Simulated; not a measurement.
The structure below was handed to an optimiser as a first guess. [InHCl3]−, start shape: seesaw, trans Cl/H.

```xyz
5

In    -0.2426    -0.4202     0.1412
H     -0.2426    -0.4202     1.8612
Cl    -0.2426    -0.4202    -2.2847
Cl     2.1833    -0.4202     0.1412
Cl    -1.4555     1.6807     0.1412
```
Charge -1, spin multiplicity 1.

The numbers are results of PBE0-D3(BJ)/def2-TZVPD with def2 ECPs, restricted, not measurements.

After 8 energy evaluations the energy has fallen by 113.9 kJ/mol and the intended bonds are there, in a shape that is tetrahedral. The end point (C3v): minimum.

Final distances In1–H2 1.728 Å, In1–Cl3 2.408 Å, In1–Cl4 2.408 Å, In1–Cl5 2.408 Å; angles at In1 106, 106, 106, 113, 113, 113°.

Bonds are judged by distance (1.2 times the sum of covalent radii, 1.32 for bridging hydrogen, 1.5 where pieces are held stiffly; atoms across a flat four-ring of two O, N, S or halogen bridges, and doubly bridged s-block atoms, are not joined).
